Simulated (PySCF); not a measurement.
C2H8N2Si, SMILES CN(C)[Si]N (PBE0/def2-SVP optimised geometry):

```
13

Si     0.009    -1.330     0.000
N      1.738    -1.330     0.000
H      2.389    -0.556    -0.080
H      2.223    -2.219     0.040
N     -0.363     0.376     0.000
C     -1.750     0.760    -0.121
C      0.530     1.502     0.081
H     -2.082     1.374     0.739
H     -1.939     1.349    -1.039
H     -2.389    -0.137    -0.163
H      0.593     2.060    -0.874
H      0.193     2.219     0.853
H      1.547     1.191     0.359
```

Level of theory: PBE0/def2-TZVP (PySCF).

Question: What are the frontier orbital energies and the dipole moment?

Answer: HOMO-2 -8.17 eV, HOMO-1 -6.55 eV, HOMO -6.32 eV, LUMO -0.40 eV, LUMO+1 0.78 eV; dipole moment 2.03 D.

On the same geometry PySCF with PBE/def2-TZVP gives HOMO-2 -6.75 eV, HOMO-1 -5.33 eV, HOMO -5.20 eV, LUMO -1.18 eV, LUMO+1 -0.04 eV; dipole moment 2.06 D.

Meta-Löwdin charges at PBE0/def2-TZVP: Si1 0.41, N2 -0.69, H3 0.22, H4 0.24, N5 -0.36, C6 -0.23, C7 -0.23, H8 0.10, H9 0.10, H10 0.12, H11 0.10, H12 0.11, H13 0.11.
